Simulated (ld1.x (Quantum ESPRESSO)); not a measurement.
Pseudopotential generation for gadolinium: ultrasoft, PBE, fully relativistic.

```json
{"Element": "gadolinium", "Generator": "ld1.x (Quantum ESPRESSO) 7.5", "Type": "ultrasoft", "Functional": "PBE", "Relativity": "fully relativistic", "Frozen core": "[Kr] 4d10", "Valence charge": "18", "Reference configuration": "4f7 5s2 5p6 5d1.5 6s1.5 6p0", "Partial waves": "5s (bound): rcut 2.05, rcutus 2.65 bohr; 6s (bound): rcut 2.05, rcutus 2.65 bohr; 5p (bound): rcut 2.50, rcutus 3.00 bohr; 6p (bound, empty): rcut 2.50, rcutus 3.00 bohr; 5d (bound): rcut 3.50, rcutus 4.00 bohr; 5d channel at 1.45 Ry: rcut 3.50, rcutus 4.00 bohr; 4f (bound): rcut 1.05, rcutus 1.10 bohr; 4f channel at 1.15 Ry: rcut 1.05, rcutus 1.10 bohr", "Local potential": "all-electron potential smoothed inside 3.35 bohr (lloc = -1)", "Core correction": "a·sin(br)/r model core, default radius (core density twice the valence density)", "Augmentation charge": "PSQ, inside the norm-conserving radii"}
```

Open shells are filled in proportion to 2j + 1 (rel_dist='average').

What the tests gave:

* Configuration tests: test run stopped at test 2 of 7 (negative rho), 1 before it not solved; not counted: 4f7 5s2 5p6 5d1 6s2 6p0 (solver errors, printed error -2804 eV)
* Lowest eigenvalue of the overlap operator: 0.08 (p3/2 channel)
* Density cutoff estimated by the generator: 793 Ry

A Bessel basis up to 400 Ry misses an occupied level by 0.02 Ry, so cutoffs and ghosts were not judged.

Generation and tests took about 6.1 s on one core of a shared server CPU.
